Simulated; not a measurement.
**Relative stability**

The two ends of one reaction step of CH$_{6}$BClO$_{2}$, closed shell (PBE0-D4/def2-TZVP).

A:

```
atom    x (Å)    y (Å)    z (Å)
  B1  -0.6613   1.4851   0.0370
 Cl2   0.4603   2.3645  -1.0146
  O3  -1.7564   0.8682  -0.4744
  O4  -0.3956   1.4523   1.3584
  H5   1.5444  -0.6659  -0.2690
  C6   1.0479  -1.6146  -0.0656
  H7  -1.8377   0.9606  -1.4261
  H8  -1.0506   0.9446   1.8464
  H9   1.4866  -2.3946  -0.6873
 H10  -0.0154  -1.5290  -0.2904
 H11   1.1780  -1.8713   0.9854
```

B:

```json
{"atom": "B1", "x (Å)": "-0.7085", "y (Å)": "0.0484", "z (Å)": "0.0028"}
{"atom": "Cl2", "x (Å)": "2.9485", "y (Å)": "1.6963", "z (Å)": "0.3900"}
{"atom": "O3", "x (Å)": "-2.0713", "y (Å)": "0.0509", "z (Å)": "-0.0677"}
{"atom": "O4", "x (Å)": "-0.1285", "y (Å)": "1.2264", "z (Å)": "0.4064"}
{"atom": "H5", "x (Å)": "1.6560", "y (Å)": "1.5454", "z (Å)": "0.4242"}
{"atom": "C6", "x (Å)": "0.2042", "y (Å)": "-1.1851", "z (Å)": "-0.3073"}
{"atom": "H7", "x (Å)": "-2.4438", "y (Å)": "-0.7848", "z (Å)": "-0.3536"}
{"atom": "H8", "x (Å)": "-0.7735", "y (Å)": "1.9150", "z (Å)": "0.5957"}
{"atom": "H9", "x (Å)": "-0.2260", "y (Å)": "-1.8548", "z (Å)": "-1.0558"}
{"atom": "H10", "x (Å)": "0.3443", "y (Å)": "-1.7734", "z (Å)": "0.6065"}
{"atom": "H11", "x (Å)": "1.1987", "y (Å)": "-0.8843", "z (Å)": "-0.6414"}
```

Program: an electronic-structure code. Basis: def2-TZVPP. Cores are frozen in the correlated methods. B3LYP uses VWN-RPA correlation.

Problem. Which structure is lower at CCSD(T), and by how much? (An estimate is asked for; the value comes from the calculation.)

Solution. The calculation gives: A, by 15.26 kcal/mol (electronic energy, against the other). By their contacts, A is a complex of BH₂ClO₂ ([OH][B]([OH])[Cl]) + CH₄ and B is a complex of CH₅BO₂ ([CH3][B]([OH])[OH]) + HCl.

All methods give the same order:

```json
{"method": "SPW92", "E(B) − E(A) (kcal/mol)": "10.96"}
{"method": "PBE-D4", "E(B) − E(A) (kcal/mol)": "14.56"}
{"method": "BLYP-D4", "E(B) − E(A) (kcal/mol)": "15.12"}
{"method": "r2SCAN-D4", "E(B) − E(A) (kcal/mol)": "15.91"}
{"method": "B97M-V", "E(B) − E(A) (kcal/mol)": "16.30"}
{"method": "PBE0-D4", "E(B) − E(A) (kcal/mol)": "14.86"}
{"method": "B3LYP-D4", "E(B) − E(A) (kcal/mol)": "15.22"}
{"method": "r2SCAN0-D4", "E(B) − E(A) (kcal/mol)": "15.80"}
{"method": "BHLYP-D4", "E(B) − E(A) (kcal/mol)": "15.67"}
{"method": "CAM-B3LYP-D4", "E(B) − E(A) (kcal/mol)": "14.49"}
{"method": "wB97X-V", "E(B) − E(A) (kcal/mol)": "15.37"}
{"method": "wB97M-V", "E(B) − E(A) (kcal/mol)": "15.47"}
{"method": "B2PLYP", "E(B) − E(A) (kcal/mol)": "15.51"}
{"method": "PBE-QIDH", "E(B) − E(A) (kcal/mol)": "15.33"}
{"method": "RPA on PBE", "E(B) − E(A) (kcal/mol)": "15.55"}
{"method": "HF", "E(B) − E(A) (kcal/mol)": "18.13"}
{"method": "MP2", "E(B) − E(A) (kcal/mol)": "15.83"}
{"method": "CCSD", "E(B) − E(A) (kcal/mol)": "15.33"}
{"method": "CCSD(T)", "E(B) − E(A) (kcal/mol)": "15.26"}
```

No T1 diagnostic of these runs exceeds 0.011.

Labels in which every atom is bracketed show which atoms are joined, not bond orders.

For scale, one of the runs: CCSD(T)/def2-TZVPP, 250 basis functions, launched by `dft run in.yaml --threads 8 --pin off --events-out ev --progress --plain --max-ram 19148MiB`. Time: 100 s of wall clock on 8 CPU threads of an Arm Neoverse V1; the host was shared. Peak host memory: 5.6 GiB.
